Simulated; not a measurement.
All-electron atom: the actinium ion Ac16+ in [Xe] 4f14 5d5 (the NIST ground configuration).

Method: scalar-relativistic Kohn-Sham, r2SCAN, spin-unpolarised, spherical densities, finite nucleus; meta-GGA in the generalised Kohn-Sham scheme; Fermi nuclear charge, rms radius 5.6697 fm; computed with a radial shooting solver on a logarithmic mesh with Libxc functionals.

Energy parts (eV):
total: -696950.61
kinetic: 808554.43
electron-nucleus: -1732683.92
Hartree: 238987.38
exchange-correlation: -11808.49

Orbitals (lengths in bohr, moments of r in powers of bohr; r(max) is where P^2 peaks):
\begin{tabular}{lrrrrr}
orbital & occ. & eigenvalue (eV) & <r^2> & <r> & r(max) \\ \hline
1s & 2 & -107420.6 & 0.0002873 & 0.01433 & 0.008616 \\
2s & 2 & -20114.98 & 0.004309 & 0.06019 & 0.05078 \\
2p & 6 & -16946.47 & 0.003791 & 0.05562 & 0.04302 \\
3s & 2 & -5254.899 & 0.02756 & 0.1551 & 0.1434 \\
3p & 6 & -4363.922 & 0.02921 & 0.1586 & 0.1453 \\
3d & 10 & -3548.093 & 0.02430 & 0.1442 & 0.1188 \\
4s & 2 & -1534.993 & 0.1281 & 0.3371 & 0.3201 \\
4p & 6 & -1241.859 & 0.1481 & 0.3612 & 0.3402 \\
4d & 10 & -931.3145 & 0.1622 & 0.3756 & 0.3438 \\
4f & 14 & -597.9317 & 0.1648 & 0.3749 & 0.3015 \\
5s & 2 & -547.2502 & 0.5416 & 0.6973 & 0.6665 \\
5p & 6 & -453.9337 & 0.6606 & 0.7693 & 0.7329 \\
5d & 5 & -347.9695 & 0.8410 & 0.8654 & 0.8155 \\
\end{tabular}

The highest occupied level is 5d at -347.97 eV. Summed over all electrons, <r^2> = 14.83 bohr^2, which gives a Langevin (diamagnetic) susceptibility term of -11.7 x 10^-6 cm^3/mol. The electron density at the nucleus is 5.307e+06 e/bohr^3 (large components only). For comparison, the ionisation energy in NIST's Atomic Spectra Database is 355 eV (theoretical). In exact Kohn-Sham theory the highest level is minus the ionisation energy, but local and semilocal functionals leave it too shallow, through self-interaction and a potential that decays too fast; potentials with the right tail come closer. The density falls to 0.001 e/bohr^3 at r = 1.95 bohr.

Beside tabulated values, note that spin-unpolarised runs miss the spin-polarisation part of the exchange energy of open shells, and scalar-relativistic runs lack spin-orbit coupling.

The run behind this needed 0.12 s of wall time on one thread (processor not recorded).
